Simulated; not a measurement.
All-electron atom: Fr75+ in [Ne] 3s2.

Method: non-relativistic Kohn-Sham, TPSS, spin-polarised, spherical densities, point nucleus; meta-GGA in the generalised Kohn-Sham scheme; relativity is left out, which matters for an element this heavy; computed with a radial shooting solver on a logarithmic mesh with Libxc functionals.

Energy parts (hartree):
part                       energy
total                 -15081.5582
kinetic                15081.0455
electron-nucleus      -31038.5159
Hartree                 1032.1298
exchange-correlation    -156.2176

Orbitals (lengths in bohr, moments of r in powers of bohr):
[
 {"orbital": "1s", "occ.": "2", "eigenvalue (hartree)": "-3542.819", "<r^4>": "4.091e-07", "<r^2>": "0.0004032"},
 {"orbital": "2s", "occ.": "2", "eigenvalue (hartree)": "-803.6318", "<r^4>": "0.00006010", "<r^2>": "0.006031"},
 {"orbital": "2p", "occ.": "6", "eigenvalue (hartree)": "-787.4992", "<r^4>": "0.00003708", "<r^2>": "0.004424"},
 {"orbital": "3s", "occ.": "2", "eigenvalue (hartree)": "-340.7223", "<r^4>": "0.001436", "<r^2>": "0.03160"}
]

The highest occupied level is 3s at -9271.5 eV. The electron density at the nucleus is 4.752e+05 e/bohr^3. Virial ratio -V/T = 2.00003. The density falls to 0.001 e/bohr^3 at r = 0.47 bohr. Summed over all electrons, <r^2> = 0.1026 bohr^2, which gives a Langevin (diamagnetic) susceptibility term of -0.0813 x 10^-6 cm^3/mol. For comparison, the ionisation energy in NIST's Atomic Spectra Database is 10420 eV (theoretical). In exact Kohn-Sham theory the highest level is minus the ionisation energy, but local and semilocal functionals leave it too shallow, through self-interaction and a potential that decays too fast; potentials with the right tail come closer.

Run time: the calculation behind this took 0.06 s of wall time on one thread (processor not recorded).
